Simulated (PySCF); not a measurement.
CH2N, charge +1, singlet, geometry from GFN2-xTB; PySCF with CCSD/def2-SVP.

Starting point, a job that works:

Here is a job for PySCF.
```python
from pyscf import gto, scf, cc

mol = gto.Mole()
mol.atom = '''
    C    -0.000000   -0.000000   -0.600338
    N     0.000000    0.000000    0.532669
    H    -0.000000   -0.000000   -1.674892
    H     0.000000    0.000000    1.548235
'''
mol.basis = 'def2-svp'
mol.charge = 1
mol.spin = 0
mol.verbose = 4
mol.build()

mf = scf.RHF(mol)
mf.kernel()

mycc = cc.CCSD(mf)
mycc.kernel()
print('E(CCSD) = %.10f' % mycc.e_tot)
mf.analyze()
```

It converges to -93.38803 Eh.

Edit:
```diff
 '''
-mol.basis = 'def2-svp'
+mol.basis = 'dfe2-svp'
 mol.charge = 1
```

Q: Predict the outcome of the edited job.

A: The basis name is misspelt as dfe2-svp. The program stops before any SCF cycle: `pyscf.lib.exceptions.BasisNotFoundError: dfe2-svp`.

Edit:
```diff
 mol.atom = '''
-    C    -0.000000   -0.000000   -0.600338
-    N     0.000000    0.000000    0.532669
-    H    -0.000000   -0.000000   -1.674892
-    H     0.000000    0.000000    1.548235
+C    -0.00000000   -0.00000000   -0.60033760
+Nn     0.00000000    0.00000000    0.53266898
+H    -0.00000000   -0.00000000   -1.67489223
+H     0.00000000    0.00000000    1.54823496
 '''
```

Q: Predict the outcome of the edited job.

A: The element symbol of atom 2 was typed as Nn. The program stops before any SCF cycle: `RuntimeError: Unsupported atom symbol NN`.

Edit:
```diff
 mycc = cc.CCSD(mf)
+mycc.max_cycle = 3
 mycc.kernel()
```

Q: What does the program do after this edit?

A: mycc.max_cycle is too small. The run doesn't converge: `CCSD not converged`.

Edit:
```diff
 mol.basis = 'def2-svp'
-mol.charge = 1
+mol.charge = 2
 mol.spin = 0
```

Q: What happens when this is run?

A: The charge was typed as 2. The program stops before any SCF cycle: `RuntimeError: Electron number 13 and spin 0 are not consistent`.
